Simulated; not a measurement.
The numbers below are computed, except where a source is named.
Polarisability of the rhenium ion Re3+, [Xe] 4f14 5d4, at imaginary frequency. Code: a radial shooting solver on a logarithmic mesh with Libxc functionals. Model: scalar-relativistic Kohn-Sham, LB94 model potential, spin-polarised, spherical densities, finite nucleus; open shells are filled with parallel spins first (spin-orbit coupling, left out, can overturn this in heavy ions); Fermi nuclear charge, rms radius 5.3698 fm. Response by self-consistent Sternheimer equations with the Hartree and adiabatic LDA kernel, the relativistic mass of each level held fixed and spin-orbit coupling left out.

w (hartree)  alpha1(iw) (bohr^3)
0.00266                    7.202
0.0143                     7.199
0.0360                     7.183
0.0697                     7.134
0.118                      7.012
0.186                      6.763
0.280                      6.324
0.413                      5.658
0.605                      4.790
0.892                      3.787
1.35                       2.730
2.12                       1.721
3.59                      0.8985
6.94                      0.3637
17.5                     0.09363

Static values: alpha1 = 7.202 bohr^3 (1.067 angstrom^3; uncoupled 10.53). C6 = 39.06, triple-dipole C9 = 189.0 atomic units. One-pole (London) frequency 4 C6 / (3 alpha1^2) = 1.004 hartree, against 1.514 for minus the highest occupied eigenvalue.

The run behind this needed 1.7 s (wall time) on one thread (processor not recorded).
